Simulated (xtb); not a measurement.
xtb input (GFN2-xTB):

```bash
xtb mol.xyz --gfn 2 --sp --chrg 0 --uhf 0
```
mol.xyz:
```
3

Si     0.01682677     0.02100607     1.18504847
Br     0.95298677    -1.49153430    -0.22422480
Br    -0.95971748     1.48313187    -0.24979458
```

Output:

```
           -------------------------------------------------
          |                Calculation Setup                |
           -------------------------------------------------

           -------------------------------------------------
          |                 G F N 2 - x T B                 |
           -------------------------------------------------

        Reference                      10.1021/acs.jctc.8b01176
      * Hamiltonian:
        H0-scaling (s, p, d)           1.850000    2.230000    2.230000
        zeta-weighting                 0.500000
      * Dispersion:
        s8                             2.700000
        a1                             0.520000
        a2                             5.000000
        s9                             5.000000
      * Repulsion:
        kExp                           1.500000    1.000000
        rExp                           1.000000
      * Coulomb:
        alpha                          2.000000
        third order                    shell-resolved
        anisotropic                    true
        a3                             3.000000
        a5                             4.000000
        cn-shift                       1.200000
        cn-exp                         4.000000
        max-rad                        5.000000

          ...................................................
          :                      SETUP                      :
          :.................................................:
          :  # basis functions                  30          :
          :  # atomic orbitals                  27          :
          :  # shells                            9          :
          :  # electrons                        18          :
          :  max. iterations                   250          :
          :  Hamiltonian                  GFN2-xTB          :
          :  restarted?                      false          :
          :  GBSA solvation                  false          :
          :  PC potential                    false          :
          :  electronic temp.          300.0000000     K    :
          :  accuracy                    1.0000000          :
          :  -> integral cutoff          0.2500000E+02      :
          :  -> integral neglect         0.1000000E-07      :
          :  -> SCF convergence          0.1000000E-05 Eh   :
          :  -> wf. convergence          0.1000000E-03 e    :
          :  Broyden damping             0.4000000          :
          :  net charge                          0          :
          :  unpaired electrons                  0          :
          ...................................................

 iter      E             dE          RMSdq      gap      omega  full diag
   1     -9.8859657 -0.988597E+01  0.116E+01    2.88       0.0  T
   2     -9.9310901 -0.451244E-01  0.103E+01    2.05       1.0  T
   3     -9.9475001 -0.164100E-01  0.655E+00    2.43       1.0  T
   4     -9.9092631  0.382371E-01  0.476E+00    1.88       1.0  T
   5     -9.9488471 -0.395841E-01  0.145E+00    2.49       1.0  T
   6     -9.9488966 -0.494996E-04  0.109E+00    2.54       1.0  T
   7     -9.9513322 -0.243564E-02  0.384E-01    2.44       1.0  T
   8     -9.9513253  0.698359E-05  0.356E-01    2.46       1.0  T
   9     -9.9515259 -0.200591E-03  0.713E-02    2.42       1.0  T
  10     -9.9515248  0.101476E-05  0.705E-02    2.42       1.0  T
  11     -9.9515291 -0.427868E-05  0.242E-02    2.42       2.4  T
  12     -9.9515283  0.770665E-06  0.190E-02    2.42       3.0  T
  13     -9.9515290 -0.679253E-06  0.712E-03    2.42       8.1  T
  14     -9.9515291 -0.117041E-06  0.680E-04    2.42      85.0  T
  15     -9.9515291  0.238788E-08  0.110E-03    2.42      52.6  T
  16     -9.9515291 -0.264057E-08  0.175E-04    2.42     330.2  T

   *** convergence criteria satisfied after 16 iterations ***

         #    Occupation            Energy/Eh            Energy/eV
      -------------------------------------------------------------
         1        2.0000           -0.8557843             -23.2871
       ...           ...                  ...                  ...
         3        2.0000           -0.6318458             -17.1934
         4        2.0000           -0.4597565             -12.5106
         5        2.0000           -0.4438340             -12.0773
         6        2.0000           -0.4381781             -11.9234
         7        2.0000           -0.4288332             -11.6691
         8        2.0000           -0.4236281             -11.5275
         9        2.0000           -0.3964334             -10.7875 (HOMO)
        10                         -0.3075629              -8.3692 (LUMO)
        11                         -0.2375426              -6.4639
        12                         -0.2136760              -5.8144
        13                         -0.0927436              -2.5237
        14                         -0.0692160              -1.8835
       ...                                ...                  ...
        27                          0.8283798              22.5414
      -------------------------------------------------------------
                  HL-Gap            0.0888705 Eh            2.4183 eV
             Fermi-level           -0.3519981 Eh           -9.5784 eV

 SCC (total)                   0 d,  0 h,  0 min,  0.008 sec
 SCC setup                      ...        0 min,  0.000 sec (  1.867%)
 Dispersion                     ...        0 min,  0.000 sec (  1.490%)
 classical contributions        ...        0 min,  0.000 sec (  0.446%)
 integral evaluation            ...        0 min,  0.001 sec ( 14.396%)
 iterations                     ...        0 min,  0.005 sec ( 60.574%)
 molecular gradient             ...        0 min,  0.001 sec ( 18.857%)
 printout                       ...        0 min,  0.000 sec (  1.942%)

         :::::::::::::::::::::::::::::::::::::::::::::::::::::
         ::                     SUMMARY                     ::
         :::::::::::::::::::::::::::::::::::::::::::::::::::::
         :: total energy              -9.941473346759 Eh    ::
         :: gradient norm              0.004247426100 Eh/a0 ::
         :: HOMO-LUMO gap              2.418289104070 eV    ::
         ::.................................................::
         :: SCC energy                -9.951529110096 Eh    ::
         :: -> isotropic ES            0.019920061578 Eh    ::
         :: -> anisotropic ES          0.004051134970 Eh    ::
         :: -> anisotropic XC         -0.009979282907 Eh    ::
         :: -> dispersion             -0.002673246675 Eh    ::
         :: repulsion energy           0.010055763338 Eh    ::
         :: add. restraining           0.000000000000 Eh    ::
         :: total charge              -0.000000000000 e     ::
         :::::::::::::::::::::::::::::::::::::::::::::::::::::

           -------------------------------------------------
          |                Property Printout                |
           -------------------------------------------------

    * Orbital Energies and Occupations

         #    Occupation            Energy/Eh            Energy/eV
      -------------------------------------------------------------
         1        2.0000           -0.8557843             -23.2871
         2        2.0000           -0.8411706             -22.8894
         3        2.0000           -0.6318458             -17.1934
         4        2.0000           -0.4597565             -12.5106
         5        2.0000           -0.4438340             -12.0773
         6        2.0000           -0.4381781             -11.9234
         7        2.0000           -0.4288332             -11.6691
         8        2.0000           -0.4236281             -11.5275
Note: The following floating-point exceptions are signalling: IEEE_DENORMAL
normal termination of xtb
         9        2.0000           -0.3964334             -10.7875 (HOMO)
        10                         -0.3075629              -8.3692 (LUMO)
        11                         -0.2375426              -6.4639
        12                         -0.2136760              -5.8144
        13                         -0.0927436              -2.5237
        14                         -0.0692160              -1.8835
        15                         -0.0684893              -1.8637
        16                         -0.0118625              -0.3228
        17                          0.0005318               0.0145
        18                          0.0302039               0.8219
        19                          0.0319512               0.8694
        20                          0.0332309               0.9043
       ...                                ...                  ...
        27                          0.8283798              22.5414
      -------------------------------------------------------------
                  HL-Gap            0.0888705 Eh            2.4183 eV
             Fermi-level           -0.3519981 Eh           -9.5784 eV

     #   Z          covCN         q      C6AA      α(0)
     1  14 Si       1.649     0.492   181.112    28.619
     2  35 Br       0.865    -0.246   191.742    22.326
     3  35 Br       0.865    -0.246   191.742    22.326

 Mol. C6AA /au·bohr⁶  :       1666.987724
 Mol. C8AA /au·bohr⁸  :     109795.458870
 Mol. α(0) /au        :         73.271209

Wiberg/Mayer (AO) data.
largest (>0.10) Wiberg bond orders for each atom

 ---------------------------------------------------------------------------
     #   Z sym  total        # sym  WBO       # sym  WBO       # sym  WBO
 ---------------------------------------------------------------------------
     1  14 Si   2.603 --     2 Br   1.301     3 Br   1.301
     2  35 Br   1.346 --     1 Si   1.301
     3  35 Br   1.346 --     1 Si   1.301
 ---------------------------------------------------------------------------

Topologies differ in total number of bonds
Writing topology from bond orders to xtbtopo.mol

molecular dipole:
                 x           y           z       tot (Debye)
 q only:        0.019       0.023       1.321
   full:        0.019       0.023       1.317       3.349
molecular quadrupole (traceless):
                xx          xy          yy          xz          yz          zz
 q only:       -0.847       3.747      -4.264       0.018       0.113       5.111
  q+dip:        0.641       7.708      -6.390      -0.064       0.106       5.749
   full:        2.009       8.414      -5.667      -0.126       0.046       3.658

           -------------------------------------------------
          | TOTAL ENERGY               -9.941473346759 Eh   |
          | GRADIENT NORM               0.004247426100 Eh/α |
          | HOMO-LUMO GAP               2.418289104070 eV   |
           -------------------------------------------------

------------------------------------------------------------------------
------------------------------------------------------------------------
 total:
 SCF:
```
